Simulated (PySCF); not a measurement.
Mapped SMILES: `[CH3:1][C:2](=[O:3])[C@@H:4]1[CH2:5][C@:6]1([SiH3:7])[O:8][CH:9]=[O:10]`. Each H is labelled by its parent atom. Ha(C5) is cis to C2 on the ring; Hb(C5) is trans to C2 on the ring.

[PySCF 2.14.0 with density-fitted response routines: shieldings: GIAO PBE0/pcSseg-1; structure optimised with GFN2-xTB; non-relativistic; one computed conformer; in vacuum; fast rotation and ring inversion assumed for equivalent nuclei]

δ = σ(ref) − σ, references computed at the same level: TMS for $^{13}$C (186.93 ppm).

Task: Do the $^{13}$C shifts follow the atomic charges (in e)? Tabulate both.

Result: 
| atoms | hybridisation | δ (ppm) | σ para (ppm) | Hirshfeld | IAO | Mulliken | ESP-fitted |
| --- | --- | --- | --- | --- | --- | --- | --- |
| C2 | sp2 | 205.1 | -265 | +0.16 | +0.39 | +0.25 | +0.71 |
| C9 | sp2 | 170.7 | -233 | +0.20 | +0.41 | +0.48 | +0.57 |
| C6 | sp3 | 56.7 | -123 | -0.01 | -0.07 | -0.23 | +0.20 |
| C1 | sp3 | 36.0 | -102 | -0.12 | -0.48 | -0.25 | -0.56 |
| C4 | sp3 | 33.8 | -104 | -0.06 | -0.21 | -0.33 | -0.20 |
| C5 | sp3 | 21.5 | -90 | -0.08 | -0.27 | -0.06 | -0.44 |

Correlation coefficients of δ with charge over these carbons: Hirshfeld +0.95, IAO +0.94, Mulliken +0.87, ESP-fitted +0.92; with the paramagnetic shielding -1.00. Among the 4 sp3 carbons alone: Hirshfeld +0.70, IAO +0.54, Mulliken -0.46, ESP-fitted +0.81. With so few points, grouped by hybridisation, these coefficients are fragile. Charge is one influence among several: hybridisation and low-lying excitations act through the paramagnetic term.

Shifts are as computed. Against solution values, carbons near 30 ppm lie about +3 ppm off and those near 130 ppm about +5 ppm. Of 1211 compounds with measured shifts, 218 miss one by over three times the rms of a fit or turn the order of signals round; such compounds aren't used in these exercises.

The PBE0/pcSseg-1 NMR shielding run behind this (20 atoms in its input) took 1.7 min (wall time) on one thread of Arm Neoverse N1, with a peak memory of 1 GiB. The host was shared with other jobs.
